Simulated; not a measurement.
Results of a calculation; reference values are marked as such.
Question: Po4+, configuration [Hg]. Code: a radial shooting solver on a logarithmic mesh with Libxc functionals. Model: non-relativistic Kohn-Sham, PBE, spin-polarised, spherical densities, point nucleus; relativity is left out, which matters for an element this heavy. Some entries of the table are withheld. Estimate them.

orbital  occ.  eigenvalue (eV)  <1/r> (bohr^-1)
1s          2        -83116.66              (1)
2s          2              (2)            19.70
2p          6        -13615.62            19.74
3s          2        -3437.215            7.683
3p          6        -3194.346            7.642
3d         10        -2740.969            7.582
4s          2        -814.6800            3.405
4p          6        -706.8990              (3)
4d         10        -507.4638              (4)
4f         14        -235.7513            2.860
5s          2        -176.5252            1.483
5p          6        -139.0803            1.382
5d         10         -76.9577            1.143
6s          2         -48.0980           0.6126

Answer: 
(1) 1s <1/r> (bohr^-1): 83.45
(2) 2s eigenvalue (eV): -14123.13
(3) 4p <1/r> (bohr^-1): 3.322
(4) 4d <1/r> (bohr^-1): 3.153

The run behind this needed 0.41 s of wall time on one thread (processor not recorded).
